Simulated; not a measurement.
Species: Am+. Configuration: [Rn] 5f7 7s1 (the NIST ground configuration). All-electron calculation, Dirac Kohn-Sham, Slater X-alpha with alpha = 0.988, spin-unpolarised, spherical densities, point nucleus; open shells fill j = l - 1/2 first. Program: a radial shooting solver on a logarithmic mesh with Libxc functionals.

Unscreened Slater integrals over Kohn-Sham orbitals (cm^-1). Large and small components are both included.

| integral | value |
|---|---|
| F0(7s1/2,7s1/2) | 56225 |
| F0(7s1/2,5f7/2) | 70655 |
| G3(7s1/2,5f7/2) | 4678.3 |
| F0(7s1/2,5f5/2) | 70863 |
| G3(7s1/2,5f5/2) | 4376.3 |
| F0(7s1/2,6p3/2) | 68147 |
| G1(7s1/2,6p3/2) | 8563.9 |
| F0(5f7/2,5f7/2) | 158110 |
| F2(5f7/2,5f7/2) | 77351 |
| F4(5f7/2,5f7/2) | 50083 |
| F6(5f7/2,5f7/2) | 36617 |
| F0(5f7/2,5f5/2) | 160460 |
| F2(5f7/2,5f5/2) | 78607 |
| F4(5f7/2,5f5/2) | 50938 |
| G2(5f7/2,5f5/2) | 78503 |
| G4(5f7/2,5f5/2) | 50884 |
| G6(5f7/2,5f5/2) | 37221 |
| F0(5f7/2,6p3/2) | 125760 |
| F2(5f7/2,6p3/2) | 55162 |
| G2(5f7/2,6p3/2) | 36711 |
| G4(5f7/2,6p3/2) | 26907 |
| F0(5f5/2,5f5/2) | 162910 |
| F2(5f5/2,5f5/2) | 79976 |
| F4(5f5/2,5f5/2) | 51884 |
| F0(5f5/2,6p3/2) | 126840 |
| F2(5f5/2,6p3/2) | 54777 |
| G2(5f5/2,6p3/2) | 35325 |
| G4(5f5/2,6p3/2) | 26067 |
| F0(6p3/2,6p3/2) | 111620 |
| F2(6p3/2,6p3/2) | 60918 |

Cost: the calculation behind this needed 0.47 s (wall time) on one thread (processor not recorded).
